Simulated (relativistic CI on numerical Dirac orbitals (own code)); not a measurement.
# Level scheme of Pa XXX

These numbers are calculated, not measured: Dirac-Coulomb-Breit CI, orbitals from a KLI potential per configuration, model QED (radiative potential, 1s self-energy scaled to tabulated hydrogen-like ionisation energies), unscaled Slater integrals (own radial code, finite nucleus).

Configuration list (outside the closed core [Kr] 4d10): 4f¹⁴5s², 4f¹⁴5s5p, 4f¹⁴5s5d, 4f¹⁴5s5f, 4f¹³5s²5p, 4f¹⁴5p5d, 4f¹⁴5s5g, 4f¹³5s²5d, 4f¹⁴5s6s, 4f¹⁴5p5g, 4f¹⁴5s6p, 4f¹⁴5d5f, 4f¹³5s²5f, 4f¹⁴5s6d, 4f¹³5s²6s, 4f¹³5s²6p, 4f¹⁴5p², 4f¹³5p³, 4f¹³5p²5d, 4f¹⁴5d², 4f¹³5p5d², 4f¹³5d³, 4f¹⁴5f², 4f¹³5p5f², 4f¹³5d5f², 4f¹⁴5p5f, 4f¹³5p²5f, 4f¹³5p5d5f, 4f¹⁴5g², 4f¹³5p5g², 4f¹³5d5g², 4f¹⁴5d5g, 4f¹³5p5d5g, 4f¹³5d²5g. Double excitations out of closed p, d and f shells are left out; levels of such configurations are missing from the list, as are those of other unlisted configurations, and high levels can miss mixing partners. These lack a partner that the ground configuration has and come out too high: 4f¹³5s²6s, 4f¹³5s²6p, 4f¹³5s²5f.

| No. | Configuration | Term | J | E (eV) | % | Next component (%) | Landé g | jj configuration (%) |
| --- | --- | --- | --- | --- | --- | --- | --- | --- |
| 1 | 4f¹⁴5s² | ¹S | 0 | 0.000 | 99 |  |  | closed (99) |
| 2 | 4f¹⁴5s5p | ³P° | 0 | 58.005 | 100 |  |  | 5s 5p1/2 (100) |
| 3 | 4f¹⁴5s5p | ³P° | 1 | 62.765 | 76 | 24 ¹P° | 1.375 | 5s 5p1/2 (99) |
| 4 | 4f¹⁴5s5p | ³P° | 2 | 125.084 | 100 |  | 1.498 | 5s 5p3/2 (100) |
| 5 | 4f¹⁴5p² | ³P | 0 | 132.105 | 70 | 29 ¹S |  | 5p1/2^2 (99) |
| 6 | 4f¹⁴5s5p | ¹P° | 1 | 135.724 | 75 | 24 ³P° | 1.120 | 5s 5p3/2 (99) |
| 7 | 4f¹³5s²5p | ³D | 3 | 190.751 | 58 | 27 ³F | 1.208 | 4f7/2^7 5p1/2 (100) |
| 8 | 4f¹³5s²5p | ³G | 4 | 191.263 | 43 | 33 ¹G | 1.075 | 4f7/2^7 5p1/2 (100) |
| 9 | 4f¹⁴5p² | ³P | 1 | 194.536 | 100 |  | 1.499 | 5p1/2 5p3/2 (100) |
| 10 | 4f¹⁴5p² | ¹D | 2 | 195.555 | 63 | 33 ³P | 1.163 | 5p1/2 5p3/2 (96) |
| 11 | 4f¹³5s²5p | ³G | 3 | 201.211 | 75 | 17 ¹F | 0.815 | 4f5/2^5 4f7/2^8 5p1/2 (100) |
| 12 | 4f¹³5s²5p | ³F | 2 | 202.471 | 42 | 33 ¹D | 0.896 | 4f5/2^5 4f7/2^8 5p1/2 (99) |
| 13 | 4f¹⁴5s5d | ³D | 1 | 231.614 | 100 |  | 0.497 | 5s 5d3/2 (100) |
| 14 | 4f¹⁴5s5d | ³D | 2 | 233.568 | 79 | 19 ¹D | 1.138 | 5s 5d3/2 (93) |
| 15 | 4f¹⁴5s5d | ³D | 3 | 243.946 | 100 |  | 1.331 | 5s 5d5/2 (100) |
| 16 | 4f¹⁴5s5d | ¹D | 2 | 247.209 | 64 | 20 ³D | 1.100 | 5s 5d5/2 (82) |
| 17 | 4f¹³5s²5p | ³G | 5 | 257.536 | 99 |  | 1.196 | 4f7/2^7 5p3/2 (99) |
| 18 | 4f¹³5s²5p | ¹D | 2 | 258.153 | 51 | 46 ³D | 1.069 | 4f7/2^7 5p3/2 (97) |
| 19 | 4f¹³5s²5p | ¹F | 3 | 259.316 | 43 | 38 ³D | 1.133 | 4f7/2^7 5p3/2 (99) |
| 20 | 4f¹³5s²5p | ³F | 4 | 260.588 | 72 | 24 ¹G | 1.177 | 4f7/2^7 5p3/2 (99) |
| 21 | 4f¹⁴5p² | ³P | 2 | 265.025 | 51 | 35 ¹D | 1.253 | 5p3/2^2 (85) |
| 22 | 4f¹³5s²5p | ³D | 1 | 266.782 | 99 |  | 0.492 | 4f5/2^5 4f7/2^8 5p3/2 (99) |
| 23 | 4f¹⁴5p² | ¹S | 0 | 268.464 | 70 | 30 ³P |  | 5p3/2^2 (99) |
| 24 | 4f¹³5s²5p | ³G | 4 | 268.673 | 53 | 42 ¹G | 1.035 | 4f5/2^5 4f7/2^8 5p3/2 (99) |
| 25 | 4f¹³5s²5p | ³F | 2 | 269.861 | 56 | 28 ³D | 0.854 | 4f5/2^5 4f7/2^8 5p3/2 (98) |
| 26 | 4f¹³5s²5p | ³F | 3 | 270.813 | 49 | 26 ¹F | 0.992 | 4f5/2^5 4f7/2^8 5p3/2 (99) |
| 27 | 4f¹⁴5p5d | ³F° | 2 | 293.719 | 76 | 19 ¹D° | 0.755 | 5p1/2 5d3/2 (100) |
| 28 | 4f¹⁴5p5d | ³D° | 1 | 303.700 | 54 | 28 ¹P° | 0.821 | 5p1/2 5d3/2 (99) |
| 29 | 4f¹⁴5p5d | ³F° | 3 | 311.447 | 55 | 24 ¹F° | 1.111 | 5p1/2 5d5/2 (97) |
| 30 | 4f¹⁴5p5d | ³P° | 2 | 311.489 | 47 | 33 ³D° | 1.279 | 5p1/2 5d5/2 (100) |

Energies count from the lowest computed level; ° marks odd parity. Filled j subshells are mostly left out of the jj labels.

The mean weight of the leading LS term, summed over parents, in these 30 levels is 71 %, and that of the leading jj configuration (from the same eigenvectors) 98 %, so jj coupling describes them better and the LS labels are nominal.

At this charge energies of transitions that change n are usually good to better than 1 %, and those within a shell (Δn = 0) to a few per cent.

LS names give the leading component of a level, which can be under half, so a name can repeat, a term be missing and a line seem to break the LS rules.

Run time: the run behind this took 23 s of wall time on one thread of AMD EPYC 7R43 (Zen 3). The host was shared with other jobs.
